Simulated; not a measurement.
Species: At23+. Configuration: [Kr] 4d10 4f14 5s2 (the NIST ground configuration).

Method: non-relativistic Kohn-Sham, LDA (Slater exchange, Perdew-Wang correlation), spin-unpolarised, spherical densities, point nucleus; relativity is left out, which matters for an element this heavy; computed with a radial shooting solver on a logarithmic mesh with Libxc functionals.

Energy parts (eV):
part                       energy
total                  -572920.43
kinetic                 572770.23
electron-nucleus      -1326301.95
Hartree                 190223.83
exchange-correlation     -9612.54

Orbitals (lengths in bohr, moments of r in powers of bohr; r(max) is where P^2 peaks):
| orbital | occ. | eigenvalue (eV) | <r^2> | r(max) |
|---|---|---|---|---|
| 1s | 2 | -85681.53 | 0.0004237 | 0.01182 |
| 2s | 2 | -15043.21 | 0.006545 | 0.06411 |
| 2p | 6 | -14534.38 | 0.004815 | 0.04964 |
| 3s | 2 | -4068.752 | 0.03994 | 0.1742 |
| 3p | 6 | -3823.683 | 0.03657 | 0.1634 |
| 3d | 10 | -3365.203 | 0.02789 | 0.1277 |
| 4s | 2 | -1353.012 | 0.1830 | 0.3831 |
| 4p | 6 | -1243.183 | 0.1848 | 0.3805 |
| 4d | 10 | -1039.333 | 0.1863 | 0.3692 |
| 4f | 14 | -760.1190 | 0.1818 | 0.3183 |
| 5s | 2 | -631.6128 | 0.6816 | 0.7701 |

The highest occupied level is 5s at -631.61 eV. Summed over all electrons, <r^2> = 7.867 bohr^2, which gives a Langevin (diamagnetic) susceptibility term of -6.23 x 10^-6 cm^3/mol.

Time and hardware: the calculation behind this took 0.1 s of wall time on one thread (processor not recorded).
